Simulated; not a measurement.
Isomers of C3H6Si, relaxed with PBE0-D4/def2-TZVP; electronic energies, one conformer each and not always the lowest. Functionals use def2-TZVPP; CBS adds triple-zeta CCSD(T) − MP2 to the MP2 limit of def2-TZVPP and def2-QZVPP.

Question: Order them by energy at frozen-core CCSD(T)/CBS, lowest first. (Best estimate.)
A. `C=C=C[SiH3]`
B. `C1=C[SiH2]C1`
C. `CC#C[SiH3]`
D. `C=C1C[SiH2]1`
E. `C[SiH]1C=C1`
F. `[SiH3]C1C=C1`
G. `C#CC[SiH3]`

Answer: B (0.0 kcal/mol), C (6.4 kcal/mol), E (10.1 kcal/mol), A (14.4 kcal/mol), G (17.0 kcal/mol), D (23.1 kcal/mol), F (41.3 kcal/mol).

Question: How do B2PLYP, B3LYP, B3LYP-D4, PBE-D4 place them (kcal/mol, against `C1=C[SiH2]C1`)? (An estimate is asked.)

Answer: the program gave:
| isomer | B2PLYP | B3LYP | B3LYP-D4 | PBE-D4 |
| --- | --- | --- | --- | --- |
| `C=C1C[SiH2]1` | 21.7 | 20.2 | 20.4 | 19.6 |
| `C[SiH]1C=C1` | 9.4 | 9.0 | 9.4 | 9.3 |
| `C#CC[SiH3]` | 14.8 | 14.6 | 15.2 | 19.8 |
| `C=C=C[SiH3]` | 11.0 | 8.2 | 8.8 | 12.5 |
| `CC#C[SiH3]` | 3.2 | 2.7 | 4.1 | 9.1 |
| `[SiH3]C1C=C1` | 40.4 | 39.5 | 39.8 | 39.9 |

B3LYP here is the variant with VWN-RPA as its local correlation; programs differ in this.

Wall times of runs on species here (10 atoms): PBE-D4/def2-TZVPP single point (7 runs), 2.1 to 3.3 s each; PBE0-D4/def2-TZVP vibrational analysis (7 runs), 1.9 to 2.7 min each. They ran on 2 threads of various AMD EPYC and Arm Neoverse processors. The hosts were shared, so the times are rough. The program was a development build.
